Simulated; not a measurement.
Input:
A basis named .json is the Basis Set Exchange file of that set.

Input:
```yaml
crystal:
  periodic: [false, false, false]
  atoms:
    - {symbol: C, position_ang: [1.18433742, -0.34199821, 0.02717061]}
    - {symbol: C, position_ang: [-0.09903702, 0.16428071, -0.38733123]}
    - {symbol: O, position_ang: [-1.21338877, 0.30347922, 0.10528581]}
    - {symbol: H, position_ang: [1.47489969, -1.13657405, -0.67327228]}
    - {symbol: H, position_ang: [1.92281574, 0.45922960, -0.11096420]}
    - {symbol: H, position_ang: [1.18123417, -0.70542814, 1.06103945]}
    - {symbol: H, position_ang: [-1.38364183, 0.02124389, 1.04187425]}
basis:
  gaussian:
    orbitals: aug-cc-pVTZ
    fitting: {mean_field: def2-universal-jkfit, correlation: aug-cc-pVTZ-RIFIT.json}
total_charge: 1
magnetization: {spin_polarized: true, initial_magnetization: 1}
correlation: {method: mp2, electrons: outside_noble_gas}
```

Task: What final total energy does it print?

Result: -153.16485 Eh (RI-MP2/aug-cc-pVTZ). The basis has 230 functions.
